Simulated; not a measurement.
Reactions of CH$_{7}$FOSi$_{2}$, SMILES `C[SiH2][SiH](O)F`.

Gas-phase electronic energies from the program, PBE0-D4/def2-TZVP geometries. CCSD(T)/CBS adds triple-zeta CCSD(T) − MP2 to the extrapolated MP2 energy (def2 sets, frozen cores). This one scheme is used for every species, atoms too. Functionals use def2-TZVPP. B3LYP here is the variant with VWN-RPA as its local correlation; programs differ in this. No spin–orbit coupling; open shells (•) take unrestricted orbitals. Spin–orbit coupling would lower the free atoms: a little for C, F, O, Si. One conformer a species, not always the lowest.

| reaction | B3LYP-D4 (kcal/mol) |
| --- | --- |
| `C[SiH2][SiH](O)F` + `CC(Cl)Cl` → `CCC(Cl)Cl` + `O[SiH](F)[SiH3]` | 9.6 |
| `C[SiH2][SiH](O)F` → C• + F• + 7 H• + O• + 2 Si• | 1034.1 |
| `C[SiH2][SiH](O)F` + H₂ → `O[SiH](F)[SiH3]` + CH₄ | -7.2 |
| `C[SiH2][SiH](O)F` + CH₄ → `C[SiH2][SiH](C)F` + H₂O | 27.0 |
| `C[SiH2][SiH](O)F` + H₂ → `C[SiH2][SiH2]F` + H₂O | 22.0 |
| `C[SiH2][SiH](O)F` → `C[SiH](F)[SiH2]O` | 5.6 |
| `C[SiH2][SiH](O)F` → `C[SiH2]F` + `O[SiH]` | 44.5 |
| `C[SiH2][SiH](O)F` + NH₃ → `C[SiH2][SiH](N)O` + H–F | 21.5 |

**Question.** Give the CCSD(T)/CBS values in the same order. (Estimate.)

**Answer.** Computed: 9.2, 1041.2, -6.6, 25.6, 21.2, 5.9, 45.3, 20.5 kcal/mol.

Largest T1 diagnostic: 0.016, for `O[SiH]`.

Wall times of runs on species here (2 to 14 atoms): PBE0-D4/def2-TZVPP single point (15 runs), 0.05 to 9.1 s each; PBE0-D4/def2-TZVP vibrational analysis (14 runs), 0.15 s to 11 min each. They ran on 2 to 4 threads of various AMD EPYC and Arm Neoverse processors (where recorded). Some hosts were shared, so the times are rough. The program was a development build.
